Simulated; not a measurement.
Reactions of C2H7NZn, SMILES `NC[CH2][ZnH]`.

Calculated with an electronic-structure code (gas phase, PBE0-D4/def2-TZVP geometries, no zero-point term in ΔE). CCSD(T)/CBS is the MP2 limit (def2-TZVPP, def2-QZVPP) plus CCSD(T) − MP2 in def2-TZVPP, frozen cores. This one scheme is used for every species. Double bonds are as drawn, so ΔE can hold a change between cis and trans. DFT in def2-TZVPP. Scalar relativity is left out up to krypton. One conformer a species, not always the lowest. Close contacts that the SMILES don't draw, and that count in the energies: Zn···N 2.48 Å in `NC[CH2][ZnH]`.

```json
{"reaction": "`NC[CH2][ZnH]` + H–F → `F[CH2][ZnH]` + CH₃NH₂", "CCSD(T)/CBS(def2) (kJ/mol)": "93"}
{"reaction": "`NC[CH2][ZnH]` + `CCC=O` → `C[CH2][ZnH]` + `NCCC=O`", "CCSD(T)/CBS(def2) (kJ/mol)": "24"}
{"reaction": "`NC[CH2][ZnH]` + `C/C=C(\\N)F` → `C/C=[C](/F)[ZnH]` + `NCCN`", "CCSD(T)/CBS(def2) (kJ/mol)": "36"}
{"reaction": "`NC[CH2][ZnH]` + `BC` → `[CH3][ZnH]` + `BCCN`", "CCSD(T)/CBS(def2) (kJ/mol)": "10"}
{"reaction": "`NC[CH2][ZnH]` + `OCO` → `NCOCO` + `[CH3][ZnH]`", "CCSD(T)/CBS(def2) (kJ/mol)": "?"}
{"reaction": "`NC[CH2][ZnH]` + dimethylamine → `C[N](C)[ZnH]` + `CCN`", "CCSD(T)/CBS(def2) (kJ/mol)": "-22"}
{"reaction": "`NC[CH2][ZnH]` + CH₃NH₂ → `C[NH][ZnH]` + `CCN`", "CCSD(T)/CBS(def2) (kJ/mol)": "-25"}
{"reaction": "`NC[CH2][ZnH]` + `N=CO` → `O/C=[N]/[ZnH]` + `CCN`", "CCSD(T)/CBS(def2) (kJ/mol)": "?"}
{"reaction": "`NC[CH2][ZnH]` + H–F → `NCF` + `[CH3][ZnH]`", "CCSD(T)/CBS(def2) (kJ/mol)": "14"}
{"reaction": "`NC[CH2][ZnH]` + `NCOC=O` → `NC[O][ZnH]` + `NCCC=O`", "CCSD(T)/CBS(def2) (kJ/mol)": "?"}
```

**Question.** Fill in the missing values. (Estimate.)

**Answer.** Computed: `NC[CH2][ZnH]` + `OCO` → `NCOCO` + `[CH3][ZnH]`: +33.7 kJ/mol; `NC[CH2][ZnH]` + `N=CO` → `O/C=[N]/[ZnH]` + `CCN`: -39.3 kJ/mol; `NC[CH2][ZnH]` + `NCOC=O` → `NC[O][ZnH]` + `NCCC=O`: -1.3 kJ/mol.

Largest T1 diagnostic: 0.017, for `O/C=[N]/[ZnH]`.

Wall-clock times of runs on species here (2 to 12 atoms): PBE0-D4/def2-TZVPP single point (24 runs), 0.15 to 4.4 s each; PBE0-D4/def2-TZVP relaxation (24 runs), 0.76 to 61 s each; MP2/def2-QZVPP single point (11 runs), 4.9 to 28 s each; PBE0-D4/def2-TZVP vibrational analysis (21 runs), 1.2 s to 2.7 min each. They ran on 2 to 4 threads of various AMD EPYC, Arm Neoverse and Intel Xeon processors (where recorded). Some hosts were shared with other jobs. The program was a development build.
